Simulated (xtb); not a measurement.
xtb input:

```bash
xtb mol.xyz --gfn 2 --sp --chrg -1 --uhf 0
```
mol.xyz:
```
17

C      2.46081496    -0.22211342     0.11832726
C      1.06656662    -0.68773153    -0.14426914
C      0.01882799     0.20855773    -0.29968199
C      0.08860276     1.60101801    -0.26877716
C     -1.36739594    -0.39583920    -0.46969187
C     -2.16303324    -0.45530780     0.84043394
H      3.16283481    -1.06117091     0.18959000
H      2.84023324     0.45239150    -0.67295246
H      2.55994069     0.36317708     1.05421764
H      0.86975817    -1.75417714    -0.16417683
H      1.01693985     2.12739204    -0.08482585
H     -0.79827847     2.20367412    -0.43190981
H     -1.93579265     0.19057141    -1.20162745
H     -1.27459103    -1.40860440    -0.87619945
H     -2.28984196     0.54752691     1.25223216
H     -1.62139794    -1.05114711     1.57898081
H     -3.15610340    -0.90113604     0.69862509
```

Problem. Which total energy does the run end on?

Solution. -18.55121 Eh (GFN2-xTB).
